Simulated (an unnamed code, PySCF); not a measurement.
cyclobutene (C₄H₆), SMILES C1=CCC1. Atoms are numbered in the order given.

```xyz
10

C      0.0000     0.6719    -0.8154
C      0.0000    -0.6719    -0.8154
C      0.0000    -0.7848     0.6982
C      0.0000     0.7848     0.6982
H      0.0000     1.4247    -1.6089
H      0.0000    -1.4247    -1.6089
H      0.8948    -1.2492     1.1467
H     -0.8948    -1.2492     1.1467
H     -0.8948     1.2492     1.1467
H      0.8948     1.2492     1.1467
```
Charge 0, spin multiplicity 1.

The structure is a stationary point at B3LYP-D3(BJ)/def2-SVP.

Two levels are set side by side: PBE-D3(BJ)/def2-SVP (unnamed code) and B3LYP-D3(BJ)/def2-SVP (unnamed code). Each level has its own optimised geometry; the coordinates shown are those of the second. Frequencies come from the Hessian of PySCF at each geometry. Differences are taken from unrounded values.

```
quantity                            B3LYP-D3(BJ)  PBE-D3(BJ)  PBE-D3(BJ) minus B3LYP-D3(BJ)
----------------------------------  ------------  ----------  -----------------------------
mean bond length (Å)                       1.255       1.261                          0.006
bond C1–C2 (Å)                             1.344       1.354                          0.010
bond C1–C4 (Å)                             1.518       1.517                          0.000
bond C2–C3 (Å)                             1.518       1.517                          0.000
bond C3–C4 (Å)                             1.570       1.570                          0.000
bond C1–H5 (Å)                             1.094       1.102                          0.008
bond C2–H6 (Å)                             1.094       1.102                          0.008
bond C3–H7 (Å)                             1.103       1.111                          0.008
bond C3–H8 (Å)                             1.103       1.111                          0.008
bond C4–H9 (Å)                             1.103       1.111                          0.008
bond C4–H10 (Å)                            1.103       1.111                          0.008
highest harmonic wavenumber (cm⁻¹)          3203        3137                            -66
mean harmonic wavenumber (cm⁻¹)             1575        1534                            -41
zero-point energy (kcal/mol)               54.04       52.63                          -1.41
```

GGA bonds tend to be longer and softer than those of functionals with exact exchange. Differences between two approximate levels are no errors against the true value.
